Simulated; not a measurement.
The mercury ion Hg3+, configuration [Kr] 4d10 4f14 5s2 5p5.75 5d9 6p0.25 (fractional occupations, a model configuration). All-electron calculation, scalar-relativistic Kohn-Sham, exchange-only r2SCAN, spin-polarised, spherical densities, finite nucleus; open shells are filled with parallel spins first (spin-orbit coupling, left out, can overturn this in heavy ions); meta-GGA in the generalised Kohn-Sham scheme; Fermi nuclear charge, rms radius 5.4648 fm. Program: a radial shooting solver on a logarithmic mesh with Libxc functionals.

Normalised radial functions P(r) = r R(r), r in bohr:

| r | 4f up | 5d down |
|---|---|---|
| 0.003334 | 0.0000 | 0.0002 |
| 0.004519 | 0.0000 | 0.0005 |
| 0.006124 | 0.0000 | 0.0012 |
| 0.008234 | 0.0001 | 0.0026 |
| 0.01116 | 0.0002 | 0.0057 |
| 0.01512 | 0.0007 | 0.0124 |
| 0.0205 | 0.0020 | 0.0258 |
| 0.02778 | 0.0057 | 0.0515 |
| 0.03765 | 0.0157 | 0.0966 |
| 0.05102 | 0.0410 | 0.1656 |
| 0.06915 | 0.1003 | 0.2506 |
| 0.09371 | 0.2244 | 0.3143 |
| 0.127 | 0.4497 | 0.2846 |
| 0.1721 | 0.7863 | 0.0932 |
| 0.2333 | 1.1691 | -0.2244 |
| 0.3162 | 1.4435 | -0.4604 |
| 0.4285 | 1.4412 | -0.3567 |
| 0.5807 | 1.1413 | 0.1135 |
| 0.787 | 0.7048 | 0.6665 |
| 1.058 | 0.3393 | 0.9452 |
| 1.434 | 0.1164 | 0.8594 |
| 1.944 | 0.0267 | 0.5544 |
| 2.634 | 0.0035 | 0.2521 |
| 3.57 | 0.0002 | 0.0740 |
| 4.838 | 0.0000 | 0.0122 |
| 6.557 | 0.0000 | 0.0009 |
| 8.886 | 0.0000 | 0.0000 |

4f up: eigenvalue -132.25 eV, 0 radial nodes, <r> = 0.482 bohr, 90 % of the charge inside 0.771 bohr. 5d down: eigenvalue -42.250 eV, 2 radial nodes at r = 0.189, 0.546 bohr, <r> = 1.37 bohr, 90 % of the charge inside 2.07 bohr.

The run behind this took 0.4 s (wall time) on one thread (processor not recorded).
